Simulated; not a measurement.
Geometry optimisation of Cu(NCMe)(N(SiH3)2) (C2H9CuN2Si2).

```yaml
crystal:
  periodic: [false, false, false]
  atoms:
    - {symbol: Cu, position_ang: [0.004520, 0.008920, 0.148940]}
    - {symbol: N, position_ang: [0.006190, 0.009750, 1.876880]}
    - {symbol: C, position_ang: [-0.005560, -0.000620, 3.031650]}
    - {symbol: C, position_ang: [-0.017920, -0.011860, 4.457890]}
    - {symbol: H, position_ang: [-1.046230, -0.039580, 4.819910]}
    - {symbol: H, position_ang: [0.471490, 0.885960, 4.836260]}
    - {symbol: H, position_ang: [0.514540, -0.890800, 4.822390]}
    - {symbol: N, position_ang: [0.005640, 0.006340, -1.681590]}
    - {symbol: Si, position_ang: [0.028160, 1.469980, -2.598580]}
    - {symbol: Si, position_ang: [-0.012030, -1.460860, -2.592810]}
    - {symbol: H, position_ang: [1.219450, 1.556710, -3.455610]}
    - {symbol: H, position_ang: [0.039190, 2.598120, -1.652750]}
    - {symbol: H, position_ang: [-1.154890, 1.586710, -3.463450]}
    - {symbol: H, position_ang: [-1.190690, -1.543290, -3.467400]}
    - {symbol: H, position_ang: [-0.045360, -2.585120, -1.642900]}
    - {symbol: H, position_ang: [1.183480, -1.590370, -3.438820]}
basis:
  gaussian: {orbitals: def2-SVP}
hamiltonian: {xc: r2scan, dispersion: d4}
scf: {lower_state_search: "off"}
output: {orbitals: {seedname: orbitals}}
relax: {f_tol: 0.02, max_steps: 100}
```

```sh
$ dft run in.yaml --threads 4 --pin off --events-out ev --progress --plain --max-ram 4787MiB
```

It prints (some lines left out):

```
Functional definition: r2SCAN
mean field -65578.22023970 eV, -2409.9551432948 hartree, gradient 8.0e-6 eV, S^2 0.000000; 0 other end points of the search recorded, 0 dependent functions left out
relax step   1: F+E_penalty+E_count = -65578.32707733 eV  Δ(F+E_penalty+E_count) = +0.000e0 eV  max|allowed force component| = 1.523e0 eV/Å  Δτ_max = 0.0000 Å  (20 SCF iters, accepted)
mean field -65578.36436697 eV, -2409.9604398744 hartree, gradient 1.2e-6 eV, S^2 0.000000; 0 other end points of the search recorded, 0 dependent functions left out
relax step   2: F+E_penalty+E_count = -65578.47046619 eV  Δ(F+E_penalty+E_count) = -1.434e-1 eV  max|allowed force component| = 9.816e-1 eV/Å  Δτ_max = 0.0737 Å  (24 SCF iters, accepted)
mean field -65578.38726658 eV, -2409.9612814196 hartree, gradient 2.5e-6 eV, S^2 0.000000; 0 other end points of the search recorded, 0 dependent functions left out
relax step   3: F+E_penalty+E_count = -65578.49250775 eV  Δ(F+E_penalty+E_count) = -2.204e-2 eV  max|allowed force component| = 6.958e-1 eV/Å  Δτ_max = 0.0668 Å  (23 SCF iters, accepted)
mean field -65578.40418482 eV, -2409.9619031531 hartree, gradient 2.9e-6 eV, S^2 0.000000; 0 other end points of the search recorded, 0 dependent functions left out
relax step   4: F+E_penalty+E_count = -65578.50982370 eV  Δ(F+E_penalty+E_count) = -1.732e-2 eV  max|allowed force component| = 1.218e-1 eV/Å  Δτ_max = 0.0395 Å  (23 SCF iters, accepted)
mean field -65578.40693927 eV, -2409.9620043775 hartree, gradient 2.9e-6 eV, S^2 0.000000; 0 other end points of the search recorded, 0 dependent functions left out
relax step   5: F+E_penalty+E_count = -65578.51256470 eV  Δ(F+E_penalty+E_count) = -2.741e-3 eV  max|allowed force component| = 1.111e-1 eV/Å  Δτ_max = 0.0231 Å  (24 SCF iters, accepted)
mean field -65578.40935889 eV, -2409.9620932968 hartree, gradient 2.8e-6 eV, S^2 0.000000; 0 other end points of the search recorded, 0 dependent functions left out
relax step   6: F+E_penalty+E_count = -65578.51513377 eV  Δ(F+E_penalty+E_count) = -2.569e-3 eV  max|allowed force component| = 3.012e-2 eV/Å  Δτ_max = 0.0385 Å  (23 SCF iters, accepted)
mean field -65578.40955454 eV, -2409.9621004870 hartree, gradient 2.1e-6 eV, S^2 0.000000; 0 other end points of the search recorded, 0 dependent functions left out
relax step   7: F+E_penalty+E_count = -65578.51533756 eV  Δ(F+E_penalty+E_count) = -2.038e-4 eV  max|allowed force component| = 5.070e-3 eV/Å  Δτ_max = 0.0112 Å  (24 SCF iters, accepted)
Total energy: -65578.51535732 eV, -2409.9659886674 hartree
Atom 0 at    -0.000133     0.003245     0.039674 Å, force    -0.000297     0.000336    -0.000968 eV/Å
Atom 1 at    -0.005744    -0.000128     1.840585 Å, force     0.000042    -0.000302     0.003411 eV/Å
Atom 2 at    -0.009939    -0.003848     3.005392 Å, force     0.000887    -0.000244    -0.001919 eV/Å
Atom 3 at    -0.015035    -0.008836     4.451079 Å, force    -0.001246     0.000370    -0.001283 eV/Å
Atom 4 at    -1.048477    -0.035081     4.830055 Å, force    -0.000133     0.000030     0.000054 eV/Å
Atom 5 at     0.479758     0.896810     4.834395 Å, force     0.000351     0.000334    -0.000825 eV/Å
Atom 6 at     0.523216    -0.891827     4.828708 Å, force     0.000338    -0.000173    -0.000975 eV/Å
Atom 7 at     0.003479     0.004743    -1.787974 Å, force     0.000033    -0.000114    -0.002103 eV/Å
Atom 8 at     0.029283     1.539265    -2.572159 Å, force     0.000144     0.005035     0.004061 eV/Å
Atom 9 at    -0.012870    -1.530342    -2.571384 Å, force    -0.000165    -0.005070     0.005056 eV/Å
Atom 10 at     1.239863     1.751379    -3.439964 Å, force     0.000411     0.000535    -0.000419 eV/Å
Atom 11 at     0.034166     2.640551    -1.550908 Å, force    -0.000220    -0.000658    -0.000547 eV/Å
Atom 12 at    -1.161021     1.779578    -3.460303 Å, force    -0.000142     0.000541    -0.000641 eV/Å
Atom 13 at    -1.203762    -1.734032    -3.467832 Å, force    -0.000281    -0.000485    -0.000811 eV/Å
Atom 14 at    -0.049533    -2.630250    -1.549229 Å, force    -0.000043     0.000216    -0.001163 eV/Å
Atom 15 at     1.196728    -1.781239    -3.430124 Å, force     0.000321    -0.000350    -0.000929 eV/Å
Dipole moment:    -0.006081    -0.003961     2.146305 e Å
Checks for a lower state left out: stability, starts, cluster_reference, orbital_swaps, neighbouring_geometries, increment
```

Hardware: 4 threads of Arm Neoverse V2 on a shared host. Wall time 28 s.

The relaxation made no stability test and no search for a lower SCF solution.
